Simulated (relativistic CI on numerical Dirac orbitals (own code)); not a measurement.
# Electric-dipole transitions in Hs LXVIII

Calculated at this level of theory: Dirac-Coulomb-Breit CI, orbitals from a KLI potential per configuration, a model potential for QED, unscaled Slater integrals (own radial code, finite nucleus).

Configurations in the expansion (outside the closed core [Ar] 3d10): 4s2 4p6 4d5, 4s2 4p6 4d4 4f, 4s2 4p5 4d6, 4s2 4p5 4d5 4f, 4s 4p6 4d6, 4s 4p6 4d5 4f, 4s2 4p6 4d3 4f 5s, 4s2 4p6 4d4 5s, 4s2 4p6 4d4 5p, 4s2 4p6 4d4 5d, 4s2 4p5 4d5 5s, 4s2 4p6 4d4 5f, 4s2 4p6 4d3 5s 5p, 4s2 4p6 4d4 5g, 4s 4p6 4d4 4f 5s, 4p6 4d6 4f, 4s2 4p6 4d4 6s, 4p6 4d7, 4p5 4d8, 4p5 4d7 4f, 4s2 4p6 4d3 5s2, 4s2 4p6 4d2 4f 5s2, 4s2 4p5 4d3 4f 5s2, 4s 4p6 4d3 4f 5s2. Double excitations out of closed p, d and f shells are left out; levels of such configurations are missing from the list, as are those of other unlisted configurations, and high levels can miss mixing partners. These lack a partner that the ground configuration has and come out too high: 4s2 4p5 4d5 5s.

| λ vac (nm) | Lower | Upper | A (s⁻¹) | gf | Branching (%) |
| --- | --- | --- | --- | --- | --- |
| 2.2906 | 4s2 4p6 4d5 2D_5/2 [1] | 4s2 4p6 4d4 4f 2F°_5/2 [85] | 1.29e+13 | 6.11e+00 | 99.9 |
| 2.2983 | 4s2 4p6 4d5 6S_5/2 [2] | 4s2 4p6 4d4 4f 4P°_3/2 [219] | 7.45e+12 | 2.36e+00 | 73.8 |
| 2.3029 | 4s2 4p6 4d5 2D_5/2 [1] | 4s2 4p6 4d4 4f 4P°_3/2 [83] | 9.72e+12 | 3.09e+00 | 99.7 |
| 2.3076 | 4s2 4p6 4d5 4G_7/2 [3] | 4s2 4p6 4d4 4f 4P°_5/2 [230] | 8.14e+12 | 3.90e+00 | 78.8 |
| 2.3140 | 4s2 4p6 4d5 2H_11/2 [4] | 4s2 4p6 4d4 4f 2H°_11/2 [228] | 7.48e+12 | 7.21e+00 | 67.1 |
| 2.3147 | 4s2 4p6 4d5 6S_5/2 [2] | 4s2 4p6 4d4 4f 4G°_5/2 [208] | 6.16e+12 | 2.97e+00 | 80.4 |
| 2.3211 | 4s2 4p6 4d5 6S_5/2 [2] | 4s2 4p6 4d4 4f 4D°_7/2 [202] | 2.83e+12 | 1.83e+00 | 36.9 |
| 2.3251 | 4s2 4p6 4d5 2D_3/2 [10] | 4s2 4p6 4d4 4f 2F°_5/2 [272] | 9.02e+12 | 4.38e+00 | 90.6 |
| 2.3261 | 4s2 4p6 4d5 2D_5/2 [1] | 4s2 4p6 4d4 4f 2G°_7/2 [78] | 6.32e+12 | 4.10e+00 | 98.2 |
| 2.3263 | 4s2 4p6 4d5 2F_7/2 [8] | 4s2 4p6 4d4 4f 2H°_9/2 [243] | 4.61e+12 | 3.74e+00 | 67.8 |
| 2.3288 | 4s2 4p6 4d5 2G_9/2 [6] | 4s2 4p6 4d4 4f 2G°_9/2 [231] | 4.22e+12 | 3.43e+00 | 46.1 |
| 2.3317 | 4s2 4p6 4d5 2G_9/2 [6] | 4s2 4p6 4d4 4f 2H°_11/2 [228] | 3.66e+12 | 3.58e+00 | 32.8 |
| 2.3424 | 4s2 4p6 4d5 4G_9/2 [14] | 4s2 4p6 4d4 4f 4G°_9/2 [399] | 5.05e+12 | 4.15e+00 | 58.9 |
| 2.3447 | 4s2 4p6 4d5 2D_5/2 [1] | 4s2 4p6 4d4 4f 4D°_7/2 [73] | 2.56e+12 | 1.69e+00 | 84.4 |
| 2.3528 | 4s2 4p6 4d5 2H_11/2 [4] | 4s2 4p6 4d4 4f 2I°_13/2 [207] | 6.17e+12 | 7.17e+00 | 99.8 |
| 2.3547 | 4s2 4p6 4d5 4G_7/2 [3] | 4s2 4p6 4d4 4f 4D°_7/2 [202] | 3.09e+12 | 2.05e+00 | 40.4 |
| 2.3566 | 4s2 4p6 4d5 4G_7/2 [3] | 4s2 4p6 4d4 4f 4G°_9/2 [201] | 2.79e+12 | 2.32e+00 | 56.4 |
| 2.3575 | 4s2 4p6 4d5 2H_11/2 [4] | 4s2 4p6 4d4 4f 2H°_11/2 [203] | 2.59e+12 | 2.59e+00 | 40.2 |
| 2.3759 | 4s2 4p6 4d5 2G_9/2 [6] | 4s2 4p6 4d4 4f 2H°_11/2 [203] | 3.80e+12 | 3.86e+00 | 59.2 |
| 2.3799 | 4s2 4p6 4d5 2I_13/2 [15] | 4s2 4p6 4d4 4f 2K°_15/2 [378] | 6.64e+12 | 9.03e+00 | 100.0 |

Terms are leading LS components. Brackets give the number of a level in order of energy, since labels repeat. The list gives strong lines, with weight on those to low levels, without lines whose two gauges differ by over a factor of 2.5, among the lowest 400 of 10805 levels, so that lines to higher ones, which can be the strongest, are missing. Levels whose partners in the same complex of configurations lie outside the list can be far off, and so can their lines. Rates are taken at the computed energies, electric ones in the length gauge.

At this charge energies of transitions that change n are usually good to better than 1 %, and those within a shell (Δn = 0) to a few per cent.

LS names give the leading component of a level, which can be under half, so a name can repeat, a term be missing and a line seem to break the LS rules.

Cost: the calculation behind this needed 8.4 s on one thread of AMD EPYC 9R45 (Zen 5). The host was shared with other jobs, which can slow a run.
